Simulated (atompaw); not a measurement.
# aluminium: PAW (atompaw) pseudisation with PBEsol, scalar-relativistic reference atom.

```json
{"Element": "aluminium (Al)", "Generator": "atompaw 4.2.0.5", "Type": "PAW", "Functional": "PBEsol", "Relativity": "scalar-relativistic", "Frozen core": "[He]", "Valence charge": "11", "Reference configuration": "2s2 2p6 3s2 3p1", "Partial waves": "2s (bound); 3s (bound); 2p (bound); 3p (bound)", "Local potential": "bessel scheme, radius 1.10 bohr", "Core correction": "smooth core density matched at 1.10 bohr", "Augmentation charge": "besselshape compensation charge, radius 1.15 bohr; PAW radius 1.20 bohr; waves and projectors: bloechl"}
```

All-electron outer shells of the reference configuration (PBEsol, scalar-relativistic, ld1.x):

```tsv
shell	level (eV)	outermost node (bohr)	outermost maximum (bohr)
1s	-1507.83	–	0.08
2s	-107.85	0.16	0.50
2p	-69.54	–	0.43
3s	-7.71	0.80	2.09
3p	-2.69	0.82	2.64
```

(1) Is a potential produced?

## Answers

(1) No. atompaw 4.2.0.5 stopped with "atompaw: terminating projector 1000": the iteration for the Blöchl projector did not settle.

The atompaw run behind this lasted 1.5 s of wall time on one thread (processor not recorded).
